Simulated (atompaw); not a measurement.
# C (Z = 6): PAW (atompaw) pseudisation with LDA (PW92), scalar-relativistic reference atom.

| Item | Value |
| --- | --- |
| Element | carbon |
| Generator | atompaw 4.2.0.5 |
| Type | PAW |
| Functional | LDA (PW92) |
| Relativity | scalar-relativistic |
| Frozen core | [He] |
| Valence charge | 4 |
| Reference configuration | 2s2 2p1 (charge +1) |
| Partial waves | 2s (bound): rc 2.55 bohr; 2s channel at -0.75 Ry: rc 1.00 bohr; 2p (bound): rc 2.55 bohr; 2p channel at -0.75 Ry: rc 2.55 bohr |
| Local potential | troulliermartins scheme with l = 2 at 0 Ry, radius 2.15 bohr |
| Core correction | smooth core density matched at 2.15 bohr |
| Augmentation charge | besselshape compensation charge, radius 2.55 bohr; PAW radius 2.55 bohr; waves and projectors: modrrkj vanderbiltortho |

All-electron outer shells of the reference configuration (LDA (PW92), scalar-relativistic, ld1.x):

| shell | level (eV) | outermost node (bohr) | outermost maximum (bohr) |
| --- | --- | --- | --- |
| 2s | -25.60 | 0.38 | 1.17 |
| 2p | -17.12 | – | 1.10 |

Estimate the cutoffs (Ry, on a coarse ladder) from which the occupation-weighted sum of valence levels, in a spherical-Bessel basis at the reference potential, stays within 10 and 1 mRy of its value at 400 Ry.

8 Ry and 12 Ry.

What does a ghost test show?

Ghost state, extra bound levels that the all-electron valence spectrum of the same l lacks: s at -31.0 eV. A true bound ghost makes a file unfit for plane-wave use.

Is the overlap operator S = 1 + Σ q|β⟩⟨β| positive definite (Bessel basis up to 400 Ry)?

Yes: its lowest eigenvalue is 0.25 (s channel).

Which valence shell sets the plane-wave cutoff?

2p: its level needs 10 Ry to come within 1 mRy, against 8 Ry for 2s.

Timing: the atompaw run behind this needed 0.81 s (wall time) on one thread (processor not recorded).
